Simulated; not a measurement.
```yaml
crystal:
  periodic: [false, false, false]
  atoms:
    - {symbol: N, position_ang: [1.171395, -1.321207, 1.515252]}
    - {symbol: C, position_ang: [0.646798, -0.710570, 0.690904]}
    - {symbol: Ge, position_ang: [-0.082252, 0.196308, -0.847364]}
    - {symbol: F, position_ang: [-1.772351, -0.119742, -0.849560]}
    - {symbol: F, position_ang: [0.086309, 1.881512, -0.550731]}
basis:
  gaussian: {orbitals: def2-mTZVPP, final_grid: {core_spheres: 8, valence_spheres: 7, degree: 23}}
magnetization: {spin_polarized: true, initial_magnetization: 9}
hamiltonian: {xc: {name: PBEsol}}
```

```sh
$ dft run in.yaml --threads 2 --pin off --events-out ev --progress --plain --max-ram 32768MiB --backend cpu
```

It prints (some lines left out):

```
Functional definition: PBEsol
985 factors; their error is unknown
mean field evaluation 1: about -64292.1915 eV, gradient 9.7e1 eV
mean field evaluation 2: about -63590.7128 eV, gradient 2.4e2 eV
mean field evaluation 4: about -64332.1565 eV, gradient 6.6e1 eV
mean field evaluation 8: about -64359.4227 eV, gradient 4.0e1 eV
mean field evaluation 16: about -64367.1285 eV, gradient 1.1e-1 eV
mean field evaluation 32: about -64367.1083 eV, gradient 1.2e-3 eV
mean field -64367.10825604 eV, -2365.4475988164 hartree, gradient 7.1e-6 eV, S^2 24.757297; 10 other end points of the search recorded, 0 dependent functions left out
reference -64367.10830042 eV, -2365.4476004473 hartree; 36, 27 occupied and 91, 100 virtual orbitals, 985 factors
Total energy: -64367.10830042 eV, -2365.4476004473 hartree
```

Question: What is wrong with this run?

Answer: The spin is set far too high for this molecule. The calculation finished and met its thresholds. The result belongs to that input, not to the molecule as meant.
